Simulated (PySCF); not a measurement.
# Finite-field polarisability of P²⁺ (phosphorus, charge +2)

[Ne] 3s2 3p1, 2P determinant. Computed with PySCF 2.14 in dyall-av3z, with the spin-free X2C one-electron Hamiltonian (Gaussian nucleus). Frozen: [Ne]. Energy changes in a uniform field (μhartree):

```
axis  F (au)        HF       MP2      CCSD   CCSD(T)
   x  0.0045   -98.248   -95.212   -94.141   -94.046
   x   0.009  -393.011  -380.877  -376.589  -376.210
   y  0.0047   -99.789   -97.152   -95.569   -95.521
   y  0.0094  -399.244  -388.703  -382.366  -382.174
```

By symmetry the remaining axis equals x.

**Question.** Derive α along x at CCSD(T) from the two fields.

**Answer.** With ΔE = −αF²/2 − γF⁴/24, α = −(16 ΔE(F) − ΔE(2F))/(6F²) = 9.288 bohr³.

**Question.** And the mean polarisability at each level?

**Answer.** The components xx, yy, zz at CCSD(T) are 9.288, 8.648, 9.288, the third axis being equal by symmetry to one of the two computed. Means: HF 9.480, MP2 9.201, CCSD 9.082, CCSD(T) 9.075 bohr³.
